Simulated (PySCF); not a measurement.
C2H4BF2N, SMILES NB(F)/C=C\F. Atoms are numbered in the order given.

```xyz
10

N     -1.3652    -0.8141     0.0000
B      0.0344    -0.9408     0.0000
F      0.5705    -2.1876     0.0000
C      1.0159     0.2797     0.0000
C      0.6734     1.5781     0.0000
F     -0.6153     1.9930     0.0000
H     -1.9879    -1.6214     0.0000
H     -1.8245     0.0951     0.0000
H      2.1025     0.0927     0.0000
H      1.3619     2.4411     0.0000
```

Geometry optimised at PBE-D3(BJ)/def2-SVP. The structure was generated by enumeration; whether it is a known compound was not checked. Other conformers were not sampled.

Level of theory: r2SCAN/def2-TZVP in PySCF.

ESP charges are fitted to the potential on shells at 1.4 to 2.0 van der Waals radii. Atomic charges (e):

| atom | IAO | ESP fit | meta-Löwdin | Löwdin | Mulliken |
|---|---|---|---|---|---|
| N1 | -0.60 | -1.15 | (withheld) | 0.05 | -0.51 |
| B2 | 0.51 | 0.91 | 0.40 | -0.82 | 0.47 |
| F3 | -0.35 | -0.35 | -0.33 | 0.28 | -0.30 |
| C4 | -0.37 | -0.67 | -0.30 | -0.12 | -0.36 |
| C5 | 0.18 | 0.18 | (withheld) | -0.23 | 0.16 |
| F6 | -0.27 | -0.17 | -0.26 | 0.16 | -0.21 |
| H7 | 0.28 | 0.44 | (withheld) | 0.19 | 0.25 |
| H8 | 0.29 | 0.45 | (withheld) | 0.19 | 0.25 |
| H9 | 0.18 | 0.22 | 0.15 | 0.17 | 0.13 |
| H10 | 0.16 | 0.13 | (withheld) | 0.13 | 0.12 |

Complete the blanks. (Estimate from the structure and the level; the computed values follow.)


- N1, meta-Löwdin: -0.48
- C5, meta-Löwdin: 0.20
- H7, meta-Löwdin: 0.25
- H8, meta-Löwdin: 0.26
- H10, meta-Löwdin: 0.13

Give the Mayer and Wiberg (Löwdin basis) orders of the bonds. (Estimate from the structure and the level; the computed values follow.)


```tsv
bond	Mayer	Wiberg
N1–B2	1.36	1.83
B2–F3	1.09	1.97
B2–C4	1.01	1.19
C4–C5	1.81	2.03
C5–F6	0.98	1.72
N1–H7	0.91	0.89
N1–H8	0.90	0.89
C4–H9	0.93	0.78
C5–H10	0.97	0.87
```
